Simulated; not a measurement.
The numbers below are computed, except where a source is named.
Species: Ca III. Configuration: [Ar].

Level of theory: scalar-relativistic Kohn-Sham, LDA (Slater exchange, Perdew-Wang correlation), spin-polarised, spherical densities, finite nucleus; Fermi nuclear charge, rms radius 3.4776 fm (a radial shooting solver on a logarithmic mesh with Libxc functionals).

Energy parts (eV):
part                      energy
total                 -18449.703
kinetic                18564.090
electron-nucleus      -43589.454
Hartree                 7500.173
exchange-correlation    -924.511

Orbitals (lengths in bohr, moments of r in powers of bohr):
orbital	occ.	eigenvalue (eV)	<r^4>
1s	2	-3953.615	0.0001639
2s	2	-428.6541	0.04445
2p	6	-350.1248	0.03714
3s	2	-62.0746	3.820
3p	6	-43.1215	6.026
3d	0	-16.1217	30.06
4s	0	-14.4015	199.1
4p	0	-10.4928	403.6
4f	0	-3.5838	8499

The highest occupied level is 3p at -43.121 eV. For comparison, the ionisation energy in NIST's Atomic Spectra Database is 50.913 eV (measured). In exact Kohn-Sham theory the highest level is minus the ionisation energy, but local and semilocal functionals leave it too shallow, through self-interaction and a potential that decays too fast; potentials with the right tail come closer. The electron density at the nucleus is 6146 e/bohr^3 (large components only). Summed over all electrons, <r^2> = 15.38 bohr^2, which gives a Langevin (diamagnetic) susceptibility term of -12.2 x 10^-6 cm^3/mol. The density falls to 0.001 e/bohr^3 at r = 2.99 bohr.

Cost: the run behind this needed 0.15 s of wall time on one thread (processor not recorded).
